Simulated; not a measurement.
Reactions of AlClH2O, SMILES `[OH][AlH][Cl]`.

Program: an electronic-structure code. Geometries: PBE0-D4/def2-TZVP. ΔE: electronic, gas phase. CCSD(T)/CBS is the MP2 limit (def2-TZVPP, def2-QZVPP) plus CCSD(T) − MP2 in def2-TZVPP, frozen cores. This one scheme is used for every species. DFT in def2-TZVPP. B3LYP here is the variant with VWN-RPA as its local correlation; programs differ in this. def2 core potentials past Kr. For Ge, In outer-core shells are correlated without core-valence functions, which leaves a few kJ/mol of doubt a bond. Scalar relativity is left out up to krypton. Each species was taken in one conformer, which may not be the lowest.

| reaction | RPA@PBE/def2-TZVPP (eV) | B2PLYP (eV) | HF/CBS(def2) (eV) | B3LYP-D4 (eV) |
| --- | --- | --- | --- | --- |
| `[OH][AlH][Cl]` + `B[N]1[AlH][CH]1O` → `[OH][Al]([OH])[Cl]` + `B[N]1[CH2][AlH]1` | -1.97 | -2.07 | -2.09 | -2.01 |
| `[OH][AlH][Cl]` + silanol → `[OH][AlH][SiH2]O` + HCl | 1.82 | 1.95 | 2.14 | 1.87 |
| `[OH][AlH][Cl]` + `FC(F)(F)C1=CC(C(F)(F)F)=[O+][In-]([F])([F])[O]1` → `[OH][Al-]1([Cl])[O]C(C(F)(F)F)=CC(C(F)(F)F)=[O+]1` + `[F][InH][F]` | -1.33 | -1.43 | -1.41 | -1.53 |
| `[OH][AlH][Cl]` + `BO` → `B[O][AlH][OH]` + HCl | 0.27 | 0.29 | 0.27 | 0.28 |
| `[OH][AlH][Cl]` + `C[S][Ge]([CH3])([F])[F]` → `C[S][AlH][Cl]` + `[CH3][Ge]([OH])([F])[F]` | 0.31 | 0.34 | 0.25 | 0.38 |
| `[OH][AlH][Cl]` + propane → `C[CH](C)[AlH][Cl]` + H₂O | 1.66 | 1.78 | 1.92 | 1.70 |

Problem. Give the CCSD(T)/CBS values in the same order. (Best estimate.)

Solution. The calculation gave: -2.08, 1.90, -1.33, 0.32, 0.32, 1.66 eV.

Largest T1 diagnostic: 0.017, for `[F][InH][F]`.

Wall times of runs on species here (2 to 18 atoms): PBE0-D4/def2-TZVPP single point (18 runs), 0.2 to 4.5 s each on 2 to 11 threads, plus one NVIDIA H100 GPU for 3 of the runs; PBE0-D4/def2-TZVP vibrational analysis (16 runs), 0.8 s to 3.9 min each on 2 to 4 threads, plus one NVIDIA H100 GPU for one of the runs. They ran on various AMD EPYC, Arm Neoverse and Intel Xeon processors (where recorded). Some hosts and some GPUs were shared, so the times are rough. The program was a development build.
